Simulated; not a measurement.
Calculated with an electronic-structure code (gas phase, PBE0-D4/def2-TZVP geometries, no zero-point term in ΔE). CCSD(T)/CBS adds triple-zeta CCSD(T) − MP2 to the extrapolated MP2 energy (def2 sets, frozen cores). This one scheme is used for every species. DFT in def2-TZVPP. For Br outer-core shells are correlated without core-valence functions, which leaves a few kJ/mol of doubt a bond. Scalar relativity is left out up to krypton. One conformer a species, not always the lowest.

Consider the formal hydrolysis of the Si–F bond: `NC[SiH](F)Br` + H₂O → `NC[SiH](O)Br` + H–F.

```tsv
species	ωB97X-V energy (Eh)
`NC[SiH](F)Br`	-3059.22523
H₂O	-76.43446
`NC[SiH](O)Br`	-3035.19147
H–F	-100.45411
```

Q: Work out ΔE.

A: ΔE = (-3035.19147) + (-100.45411) − (-3059.22523) − (-76.43446) = 0.01411 Eh = +37.0 kJ/mol. CCSD(T)/CBS gives +35.9 kJ/mol.

Largest T1 diagnostic among the species: 0.009.

The D4 term adds −3.7 kJ/mol with B3LYP and −2.0 kJ/mol with PBE0; it sums over pairs of atoms, weighted by their polarisabilities, and B3LYP, whose exchange is more repulsive, gets the larger term. In def2-TZVPP, CCSD(T) changes the Hartree–Fock value by −7.1 kJ/mol (the triples alone add −1.2 kJ/mol) and MP2 changes it by −9.4 kJ/mol.

B3LYP here is the variant with VWN-RPA as its local correlation; programs differ in this.

Wall times of runs on species here (2 to 11 atoms): PBE0-D4/def2-TZVP vibrational analysis (3 runs), 0.8 s to 2.7 min each on 2 to 4 threads; PBE0-D4/def2-TZVP relaxation (4 runs), 0.76 to 33 s each on 2 to 4 threads, plus one NVIDIA H100 GPU for one of the runs. They ran on AMD EPYC 7R13 or Arm Neoverse V2 (where recorded). Some hosts and some GPUs were shared, and the program was a development build.
